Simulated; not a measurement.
Consider the formal exchange of groups at the Si–S bond: `[OH][GeH2][SiH2]S` + `N=CO` → `[OH][GeH2][SiH3]` + `N=C(O)S`.

Calculated with an electronic-structure code (gas phase, PBE0-D4/def2-TZVP geometries, no zero-point term in ΔE). CCSD(T)/CBS is the MP2 limit (def2-TZVPP, def2-QZVPP) plus CCSD(T) − MP2 in def2-TZVPP, frozen cores. This one scheme is used for every species. DFT in def2-TZVPP. For Ge outer-core shells are correlated without core-valence functions, which leaves a few kJ/mol of doubt a bond. Scalar relativity is left out up to krypton. Each species was taken in one conformer, which may not be the lowest.

```
             level  ΔE (kJ/mol)
           PBE0-D4         94.5
           ωB97X-V         94.1
               PBE         86.9
    MP2/def2-TZVPP         97.8
CCSD(T)/def2-TZVPP         95.2
     HF/def2-QZVPP         96.7
SCS-MP2/def2-QZVPP         97.2
    CCSD/CBS(def2)        100.2
```

Q: What does CCSD(T)/CBS give? (Best estimate.)

A: the program gave: +98.6 kJ/mol. The listed levels differ from it by -4.1, -4.5, -11.7, -0.8, -3.4, -1.9, -1.4, 1.6 kJ/mol.

Largest T1 diagnostic among the species: 0.014.

The D4 term adds +3.5 kJ/mol with B3LYP and +2.1 kJ/mol with PBE0; it sums over pairs of atoms, weighted by their polarisabilities, and B3LYP, whose exchange is more repulsive, gets the larger term. From PBE to PBE0 (25 % exact exchange), in def2-TZVPP and without D4, ΔE moves by +5.6 kJ/mol.

B3LYP here is the variant with VWN-RPA as its local correlation; programs differ in this.

CCSD(T)/CBS has its own doubt, a few kJ/mol and more with outer-core shells, so smaller differences from it don't rank the levels.

Wall-clock times of runs on species here (6 to 10 atoms): PBE0-D4/def2-TZVPP single point (4 runs), 0.85 to 2.9 s each on 2 to 4 threads; MP2/def2-QZVPP single point (3 runs), 15 to 21 s each on 2 to 4 threads; CCSD(T)/def2-TZVPP single point (4 runs), 8 s to 1.9 min each on 2 to 4 threads; CCSD(T)/def2-QZVPP single point, 9.2 min on 2 threads. They ran on AMD EPYC 7R43 or Arm Neoverse V2 (where recorded). Some hosts were shared with other jobs. The program was a development build.
